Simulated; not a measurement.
Gas-phase electronic energies from the program, PBE0-D4/def2-TZVP geometries. CBS: MP2 limit from def2 TZ/QZ plus the TZ coupled-cluster correction, frozen cores. This one scheme is used for every species. One conformer a species, not always the lowest.

Consider the silylene formation by 1,1-elimination: `CO[SiH](Cl)Cl` → `Cl[Si]Cl` + CH₃OH.

```tsv
species	CCSD(T)/CBS(def2) energy (Eh)
`CO[SiH](Cl)Cl`	-1324.41131
`Cl[Si]Cl`	-1208.69388
CH₃OH	-115.61712
```

Question: Work out ΔE.

Answer: ΔE = (-1208.69388) + (-115.61712) − (-1324.41131) = 0.10031 Eh = +2.73 eV.

Largest T1 diagnostic among the species: 0.013.

Leaving LDA and LC-ωPBE aside and taking each functional with its dispersion term where it has one, the values, not all of them listed here, spread over 0.50 eV, from BLYP-D4 to r2SCAN0-D4. LDA lies +0.41 eV from PBE without D4. At CCSD(T), def2-SVP lies −0.17 eV from the extrapolated value and def2-TZVPP −0.04 eV.

Wall-clock times of runs on species here: PBE0-D4/def2-TZVP vibrational analysis (3 runs), 7.5 s to 2.3 min each. They ran on 2 to 4 threads of Arm Neoverse V1 (where recorded). Some shared hosts; development build.
